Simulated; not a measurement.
Starting geometry of a relaxation: C3H5Cl (intended: SMILES C=C(C)Cl), positions of C2 and Cl4 exchanged; pre-relaxed with PBE0-D3(BJ)/def2-TZVP. The geometry shown is the pre-relaxed one.

```xyz
9

C      1.3526    -0.7221    -0.0094
C      0.7240     2.1616    -0.6902
C     -1.2952    -0.0644    -0.0151
Cl     0.4514     0.7293    -0.1959
H      2.4044    -0.4403    -0.0434
H      1.0168    -1.1599     0.9319
H     -1.9349     0.8139     0.0019
H     -1.3016    -0.6289     0.9139
H     -1.4174    -0.6893    -0.8938
```
Charge 0, spin multiplicity 1.

The numbers are results of frozen-core MP2/def2-TZVP, restricted, not measurements.

Convergence was not reached. Cause: geometry relaxation stalled after 84 steps at max|allowed force component| = 9.47e0 eV/Å: a line search along the steepest descent rejected every trial down to a displacement of 9.8e-6 Å, where the energy changed by +1.37e-3 eV against the -2.57e-4 eV the forces predict. The energy disagrees with the forces at that scale, which further steps cannot mend.

It made 84 energy evaluations.
